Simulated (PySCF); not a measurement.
A series of related molecules.

All values: PBE0/pcSseg-1 (PySCF) at GFN2-xTB geometries, gas phase, one conformer each.

(1) Rank by LUMO energy, lowest first.
A. `C[C@H]([SiH2]C=O)[SiH2]C[SiH3]`
B. `[SiH2]([C@@H](C)[SiH2]C#N)C[SiH3]`
C. `C[C@H]([SiH2]Cl)[SiH2]C[SiH3]`
D. `C[SiH2][C@H](C)[SiH2]C[SiH3]`
E. `C=N[SiH2][C@@H](C)[SiH2]C[SiH3]`

(2) Rank by the highest IAO charge on any atom, lowest value first.
A. `C[C@H]([SiH2]N)[SiH2]C[SiH3]`
B. `C[C@H]([SiH2]F)[SiH2]C[SiH3]`
C. `[SiH2](C[SiH3])[C@@H]([SiH3])C`
D. `Cl[SiH2][C@H]([SiH2]C[SiH3])C`
E. `C=N[SiH2][C@@H](C)[SiH2]C[SiH3]`

(3) Rank by the highest Hirshfeld charge on any atom, highest value first.
A. `C[C@H]([SiH2]F)[SiH2]C[SiH3]`
B. `C[C@@H]([SiH2]C#N)[SiH2]C[SiH3]`
C. `C=N[SiH2][C@@H](C)[SiH2]C[SiH3]`
D. `O=C[SiH2][C@@H](C)[SiH2]C[SiH3]`

Results:

(1) A (-1.58 eV), E (-0.87 eV), B (-0.44 eV), C (0.15 eV), D (0.47 eV).

(2) C (+0.751 e), D (+0.798 e), E (+0.872 e), A (+0.895 e), B (+1.086 e).

(3) A (+0.418 e), B (+0.381 e), C (+0.360 e), D (+0.331 e).

All values together:

```
                         SMILES                     change     formula  μ (D)  HOMO (eV)  LUMO (eV)  lowest IAO charge (e)  highest IAO charge (e)  lowest Hirshfeld charge (e)  highest Hirshfeld charge (e)
    C[C@H]([SiH3])[SiH2]C[SiH3]                     parent    C3H14Si3   0.85      -8.05       0.52             -0.823 (C)             +0.751 (Si)                   -0.246 (C)                   +0.332 (Si)
 C[C@H]([SiH2]C=O)[SiH2]C[SiH3]    H on Si replaced by CHO   C4H14OSi3   2.00      -7.05      -1.58             -0.824 (C)             +0.757 (Si)                   -0.247 (C)                   +0.331 (Si)
   C[C@H]([SiH2]N)[SiH2]C[SiH3]    H on Si replaced by NH2   C3H15NSi3   0.37      -7.25       0.39             -0.842 (N)             +0.895 (Si)                   -0.320 (N)                   +0.358 (Si)
   C[C@H]([SiH2]F)[SiH2]C[SiH3]      H on Si replaced by F   C3H13FSi3   2.51      -8.07       0.05             -0.820 (C)             +1.086 (Si)                   -0.245 (C)                   +0.418 (Si)
C[C@@H]([SiH2]C#N)[SiH2]C[SiH3]     H on Si replaced by CN   C4H13NSi3   3.59      -8.38      -0.44             -0.824 (C)             +0.751 (Si)                   -0.247 (C)                   +0.381 (Si)
C=N[SiH2][C@@H](C)[SiH2]C[SiH3]  H on Si replaced by N=CH2   C4H15NSi3   1.89      -7.03      -0.87             -0.824 (C)             +0.872 (Si)                   -0.245 (C)                   +0.360 (Si)
   C[SiH2][C@H](C)[SiH2]C[SiH3]    H on Si replaced by CH3    C4H16Si3   1.01      -7.82       0.47             -0.819 (C)             +0.760 (Si)                   -0.245 (C)                   +0.338 (Si)
  C[C@H]([SiH2]Cl)[SiH2]C[SiH3]     H on Si replaced by Cl  C3H13ClSi3   2.42      -8.05       0.15             -0.820 (C)             +0.798 (Si)                   -0.245 (C)                   +0.338 (Si)
```

Conformers: `[CH3:1][C@H:2]([SiH3:3])[SiH2:4][CH2:5][SiH3:6]` with C1–C2–Si4–C5 -179°, C2–Si4–C5–Si6 173°; `[CH3:1][C@H:2]([SiH2:3][CH:4]=[O:5])[SiH2:6][CH2:7][SiH3:8]` with C1–C2–Si3–C4 -170°, C2–Si3–C4–O5 25°, C1–C2–Si6–C7 85°, C2–Si6–C7–Si8 -61°; `[CH3:1][C@H:2]([SiH2:3][NH2:4])[SiH2:5][CH2:6][SiH3:7]` with C1–C2–Si3–N4 166°, C2–Si3–N4–H -178° and 46°, C1–C2–Si5–C6 -62°, C2–Si5–C6–Si7 178°; `[CH3:1][C@H:2]([SiH2:3][F:4])[SiH2:5][CH2:6][SiH3:7]` with C1–C2–Si3–F4 178°, C1–C2–Si5–C6 -57°, C2–Si5–C6–Si7 179°; `[CH3:1][C@@H:2]([SiH2:3][C:4]#[N:5])[SiH2:6][CH2:7][SiH3:8]` with C1–C2–Si3–C4 -168°, C1–C2–Si6–C7 173°, C2–Si6–C7–Si8 178°; `[CH2:1]=[N:2][SiH2:3][C@@H:4]([CH3:5])[SiH2:6][CH2:7][SiH3:8]` with C1–N2–Si3–C4 115°, N2–Si3–C4–C5 -83°, Si3–C4–Si6–C7 51°, C4–Si6–C7–Si8 58°; `[CH3:1][SiH2:2][C@H:3]([CH3:4])[SiH2:5][CH2:6][SiH3:7]` with C1–Si2–C3–C4 -177°, Si2–C3–Si5–C6 178°, C3–Si5–C6–Si7 -179°; `[CH3:1][C@H:2]([SiH2:3][Cl:4])[SiH2:5][CH2:6][SiH3:7]` with C1–C2–Si3–Cl4 174°, C1–C2–Si5–C6 -54°, C2–Si5–C6–Si7 -179°.

Give the shifts from the parent, `C[C@H]([SiH3])[SiH2]C[SiH3]`.

```tsv
SMILES	change in μ (D)	change in HOMO (eV)	change in LUMO (eV)
C[C@H]([SiH2]C=O)[SiH2]C[SiH3]	+1.15	+1.00	-2.10
C[C@H]([SiH2]N)[SiH2]C[SiH3]	-0.48	+0.80	-0.13
C[C@H]([SiH2]F)[SiH2]C[SiH3]	+1.66	-0.02	-0.47
C[C@@H]([SiH2]C#N)[SiH2]C[SiH3]	+2.74	-0.33	-0.96
C=N[SiH2][C@@H](C)[SiH2]C[SiH3]	+1.04	+1.02	-1.39
C[SiH2][C@H](C)[SiH2]C[SiH3]	+0.16	+0.23	-0.05
C[C@H]([SiH2]Cl)[SiH2]C[SiH3]	+1.57	0.00	-0.37
```

Run times: 8 timed runs behind this (PBE0/pcSseg-1 NMR shielding; inputs of 20 to 23 atoms) needed 57 s to 1.9 min of wall time each (median 85 s), on one thread of Arm Neoverse N1. The hosts were shared with other jobs.
